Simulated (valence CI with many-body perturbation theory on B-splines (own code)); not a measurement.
## Valence orbitals of Es LIX

Level of theory: configuration interaction combined with many-body perturbation theory (CI+MBPT): five valence electrons over a frozen Dirac-Fock core [Kr], a basis of 7 s, 7 p, 8 d, 6 f, 4 g, 1 h functions for each j, with the one-electron correlation potential Σ1, the two-electron term Σ2, the three-electron term Σ3, Breit, model QED; selected CI, second order for the rest (own B-spline code, finite nucleus).

The last digits are not significant, and no measured levels were compared; by estimate large intervals hold to a few tenths of a per cent, small ones and those within an open d or f shell to about a per cent. The list stops below the first excitations out of the core. Only levels of the ground parity were solved; by the run's estimate the other parity begins above the list, which can be wrong where configurations are misplaced.

These are the spectroscopic orbitals of the CI (the correlating ones are not listed), shaped by the core and the other valence electrons. h is the expectation value of the core's Dirac-Fock operator, without the valence repulsion; Σ1 is computed up to l = 3 at one energy for each symmetry, that of its lowest orbital but kept below the first core excitation, so for empty shells it is not the orbital's own correlation shift; Breit and QED include the response of the core.

| Orbital | h (hartree) | Σ1 (cm⁻¹) | Breit (cm⁻¹) | QED (cm⁻¹) | ⟨r⟩ (bohr) |
| --- | --- | --- | --- | --- | --- |
| 5s1/2 | -107.16 | -13133 | 19347 | 14351 | 0.4575 |
| 6s1/2 | -70.369 | -5310 | 10252 | 7776 | 0.6962 |
| 7s1/2 | -49.778 | -2793 | 5961 | 4633 | 0.9871 |
| 5p1/2 | -103.94 | -13713 | 29469 | 2105 | 0.4574 |
| 6p1/2 | -68.608 | -5704 | 15989 | 1167 | 0.6998 |
| 7p1/2 | -48.713 | -3042 | 9307 | 704 | 0.9946 |
| 5p3/2 | -96.455 | -10647 | 14363 | 2648 | 0.4957 |
| 6p3/2 | -64.568 | -4706 | 8043 | 1499 | 0.7454 |
| 7p3/2 | -46.282 | -2579 | 5586 | 916 | 1.048 |
| 4d3/2 | -151.45 | -25850 | 30026 | -1996 | 0.2754 |
| 5d3/2 | -91.702 | -12771 | 13490 | -708 | 0.4865 |
| 6d3/2 | -61.95 | -5925 | 7363 | -366 | 0.7465 |
| 4d5/2 | -148.16 | -24072 | 18961 | -434 | 0.2831 |
| 5d5/2 | -90.185 | -12385 | 8687 | -30.0 | 0.4957 |
| 6d5/2 | -61.113 | -5697 | 4798 | 1.5 | 0.7575 |
| 4f5/2 | -137 | -50446 | 11469 | -2169 | 0.2542 |
| 5f5/2 | -85.284 | -12512 | 5126 | -831 | 0.4764 |
| 4f7/2 | -135.98 | -41419 | 4465 | -1452 | 0.2575 |
| 5f7/2 | -84.795 | -11715 | 2109 | -510 | 0.4800 |
| 5g7/2 | -81.094 |  | 196 | -417 | 0.4395 |
| 5g9/2 | -80.899 |  | -651 | -274 | 0.4413 |

Among the shells of the start configuration 4d5, Σ1 is largest in size for 4d3/2, where it is 0.078 % of h.

Lowest root of each symmetry, sizes in configuration state functions:

```tsv
J	Parity	Roots	Reference	Variational	Second order	Change by selected CI (cm⁻¹)	Change by second order (cm⁻¹)
1/2	even	4	77	21086	181583	-11811	-23
3/2	even	6	141	25514	419513	-10378	-56
5/2	even	8	183	25953	486336	-10357	-97
7/2	even	6	192	24649	456256	-10155	-168
9/2	even	5	181	24487	551548	-10726	-210
11/2	even	3	150	25197	401225	-10275	-68
13/2	even	1	112	19609	323493	-10250	-29
```

Time and hardware: the calculation behind this took 3.5 min of wall time on one thread of Arm Neoverse V2. The host was shared with other jobs, which can slow a run.
